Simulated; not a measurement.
Basis-set series for `C[NH][AlH][SiH3]`. Charge 0, multiplicity 1. The structure was optimised at the PBE0-D4/def2-TZVP level. It is one conformer, not always the lowest.

```json
{"functional": "PBE0-D4", "basis": "def2-SVP", "functions": "104", "energy (Eh)": "-629.01541", "HOMO (eV)": "-6.92", "LUMO (eV)": "-1.02"}
{"functional": "PBE0-D4", "basis": "def2-QZVPP", "functions": "494", "energy (Eh)": "-629.33435", "HOMO (eV)": "-6.99", "LUMO (eV)": "-1.19"}
{"functional": "ωB97M-V", "basis": "def2-SVP", "functions": "104", "energy (Eh)": "-629.25608", "HOMO (eV)": "-9.22", "LUMO (eV)": "0.72"}
{"functional": "ωB97M-V", "basis": "def2-QZVPP", "functions": "494", "energy (Eh)": "-629.58099", "HOMO (eV)": "-9.33", "LUMO (eV)": "0.32"}
```

Question: Give the rows for def2-TZVPP. (Best estimate.)

Answer: Computed: 
| functional | basis | functions | energy (Eh) | HOMO (eV) | LUMO (eV) |
| --- | --- | --- | --- | --- | --- |
| PBE0-D4 | def2-TZVPP | 258 | -629.31129 | -6.98 | -1.14 |
| ωB97M-V | def2-TZVPP | 258 | -629.55866 | -9.31 | 0.51 |

Positive LUMOs are unbound and depend on the basis.

Wall-clock times of runs on this molecule (12 atoms): PBE0-D4/def2-SVP single point, 1.1 s; PBE0-D4/def2-QZVPP single point, 6.5 s; wB97M-V/def2-TZVPP single point, 8.5 s; PBE0-D4/def2-TZVP vibrational analysis, 2.3 min. They ran on 4 threads of Intel Xeon Platinum 8375C. The hosts were shared, so the times are rough. The program was a development build.
